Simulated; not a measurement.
Results of a calculation; reference values are marked as such.
Q: U3+, 89 electrons, occupied as [Rn] 5f3. Level of theory: scalar-relativistic Kohn-Sham, B86b exchange with PBE correlation, spin-polarised, spherical densities, point nucleus; open shells are filled with parallel spins first (spin-orbit coupling, left out, can overturn this in heavy ions) (a radial shooting solver on a logarithmic mesh with Libxc functionals). Some entries of the table are withheld. Estimate them.

| orbital | occ. | eigenvalue (eV) | <r> (bohr) | <r^2> (bohr^2) |
|---|---|---|---|---|
| 1s down | 1 | -116142.2 | 0.01363 | 0.0002612 |
| 1s up | 1 | -116142.2 | 0.01363 | 0.0002612 |
| 2s up | 1 | -21733.69 | 0.05726 | 0.003904 |
| 2s down | 1 | -21733.69 | 0.05726 | 0.003904 |
| 2p up | 3 | -18046.07 | 0.05340 | 0.003496 |
| 2p down | 3 | -18046.07 | 0.05340 | 0.003496 |
| 3s up | 1 | -5504.357 | 0.1478 | 0.02501 |
| 3s down | 1 | -5504.092 | 0.1478 | 0.02501 |
| 3p up | 3 | -4481.262 | 0.1521 | 0.02685 |
| 3p down | 3 | -4480.986 | 0.1521 | 0.02685 |
| 3d up | 5 | -3597.089 | 0.1383 | 0.02236 |
| 3d down | 5 | -3596.877 | 0.1383 | 0.02236 |
| 4s up | 1 | -1419.671 | 0.3200 | 0.1155 |
| 4s down | 1 | -1419.498 | 0.3201 | 0.1155 |
| 4p up | 3 | -1085.656 | 0.3449 | 0.1350 |
| 4p down | 3 | -1085.515 | 0.3449 | 0.1350 |
| 4d up | 5 | -750.5611 | 0.3580 | 0.1474 |
| 4d down | 5 | -750.4080 | 0.3580 | 0.1474 |
| 4f up | 7 | -395.4411 | 0.3546 | 0.1473 |
| 4f down | 7 | -395.1899 | 0.3546 | 0.1472 |
| 5s up | 1 | -333.2466 | 0.6673 | 0.4975 |
| 5s down | 1 | -332.3580 | 0.6664 | 0.4961 |
| 5p up | 3 | -230.3347 | 0.7520 | 0.6344 |
| 5p down | 3 | -229.1189 | 0.7506 | 0.6320 |
| 5d up | 5 | -122.2734 | 0.8843 | 0.8878 |
| 5d down | 5 | -120.6985 | 0.8823 | 0.8840 |
| 6s up | 1 | -71.2349 | 1.462 | 2.384 |
| 6s down | 1 | -69.4915 | 1.469 | 2.406 |
| 6p up | 3 | -46.1213 | 1.776 | 3.530 |
| 6p down | 3 | -44.7325 | 1.792 | 3.593 |
| 5f up | 3 | -26.4490 | 1.403 | 2.378 |
| 5f down | 0 | -24.7580 | 1.425 | 2.470 |
| 6d up | 0 | -22.6013 | 2.528 | 7.224 |
| 7s up | 0 | -22.0265 | 3.264 | (1) |
| 6d down | 0 | -21.8002 | 2.570 | 7.464 |
| 7s down | 0 | -21.4918 | 3.294 | (2) |

A: 
(1) 7s up <r^2> (bohr^2): 11.81
(2) 7s down <r^2> (bohr^2): 12.03

The run behind this took 0.37 s of wall time on one thread (processor not recorded).
